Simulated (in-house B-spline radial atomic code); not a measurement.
A run on neutral potassium that did not converge. Method: scalar-relativistic (X2C) wB97X, spin-polarised, spherical fractional occupations, exact exchange averaged over the configuration, Fermi nucleus of rms radius 3.4349 fm; computed with an all-electron radial atomic-structure program (B-spline basis).

Command:
```bash
python run_scf.py task.json out
```
Settings (nuclear radius in fm, mass in u):
```
Z                19
configuration    [Ar] 4s1
hamiltonian      x2c
method           wb97x
spin_polarised   True
nucleus          fermi
rms_radius       3.4349
atomic_mass      38.96371
speed_of_light   137.035999084
exact_exchange   averaged over the configuration
```

First and last ten iterations of the last attempt (damped for 15 steps, keeping 80 % of the old Fock matrix, then DIIS):
```
 iter        energy (Eh)    residual
    1        -600.225635    2.72e-01
    2        -601.765810    1.02e-01
    3        -601.992977    7.13e-02
    4        -602.110376    5.04e-02
    5        -602.171031    3.63e-02
    6        -602.202319    2.62e-02
    7        -602.218451    1.89e-02
    8        -602.226788    1.37e-02
    9        -602.231122    9.97e-03
   10        -602.233400    7.30e-03
  111        -602.236343    3.84e-06
  112        -602.236343    2.02e-06
  113        -602.236343    2.01e-06
  114        -602.236343    1.68e-06
  115        -602.236343    1.67e-06
  116        -602.236343    1.63e-06
  117        -602.236343    1.47e-06
  118        -602.236343    1.51e-06
  119        -602.236343    1.78e-06
  120        -602.236343    1.94e-06
 not converged after 120 iterations
```

The smallest residual met was 1.5e-06; the threshold is about 2e-07. Over the last five steps the energy moves by less than 1e-08 hartree, but the orbitals didn't meet the threshold. Time taken, with all properties: 15 s on 1 thread of Arm Neoverse N1, on a shared host.
